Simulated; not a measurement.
A geometry optimisation was started from the structure below. [F5Si2]+ (intended: bonds 5 F–Si, 1 Si–Si), torsions set: F1-Si2-Si4-F5 = 180 deg.

```xyz
7

F      2.1035    -1.4631     0.0704
Si     1.2506    -0.1598     0.0152
F      2.2911     1.0035    -0.0235
Si    -1.0712     0.1189    -0.0064
F     -1.3484     1.6499    -0.0679
F     -1.6001    -0.6071    -1.2788
F     -1.6255    -0.5423     1.2910
```
Charge +1, spin multiplicity 1.

Problem. Where does a relaxation with B3LYP (VWN5)/def2-TZVP, restricted as run take it?

Solution. After 6 energy evaluations the energy has fallen by 4.02 kcal/mol and the intended bonds are there. The end point (Cs): very flat minimum (lowest mode 4i cm⁻¹; its symmetry is not resolved). The set torsions now read -179°.

Final geometry:
```xyz
7

F      1.9832    -1.5146     0.0533
Si     1.2971    -0.1320     0.0135
F      2.2791     1.0590    -0.0057
Si    -1.1151     0.1208    -0.0127
F     -1.3335     1.6551    -0.0702
F     -1.5473    -0.6420    -1.2934
F     -1.5634    -0.5462     1.3152
```

Bonds are judged by distance (1.2 times the sum of covalent radii, 1.32 for bridging hydrogen, 1.5 where pieces are held stiffly; atoms across a flat four-ring of two O, N, S or halogen bridges, and doubly bridged s-block atoms, are not joined).
